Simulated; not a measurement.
Values are calculated unless marked as measured or tabulated.
Species: the silicon ion Si10+. Configuration: [He] 2s1 2p1 (not the ground configuration).

Code: a radial shooting solver on a logarithmic mesh with Libxc functionals. Model: scalar-relativistic Kohn-Sham, LDA (Slater exchange, Perdew-Wang correlation), spin-polarised, spherical densities, finite nucleus; open shells are filled with parallel spins first; Fermi nuclear charge, rms radius 3.1224 fm.

Energy parts (eV):
total: -6060.317
kinetic: 6082.269
electron-nucleus: -12738.074
Hartree: 874.895
exchange-correlation: -279.407

Orbitals (lengths in bohr, moments of r in powers of bohr; r(max) is where P^2 peaks):
orbital,occ.,eigenvalue (eV),<r>,r(max)
1s up,1,-2199.943,0.1109,0.07266
1s down,1,-2193.183,0.1107,0.07265
2s up,1,-455.6415,0.4798,0.4111
2s down,0,-433.9473,0.4859,0.4126
2p up,1,-427.6894,0.4187,0.3314
2p down,0,-406.2907,0.4223,0.3295

The highest occupied level is 2p up at -427.69 eV. The configuration is held as typed, so some empty levels lie below it. Summed over all electrons, <r^2> = 0.5140 bohr^2, which gives a Langevin (diamagnetic) susceptibility term of -0.407 x 10^-6 cm^3/mol.

Timing: the run behind this needed 0.05 s on one thread (processor not recorded).
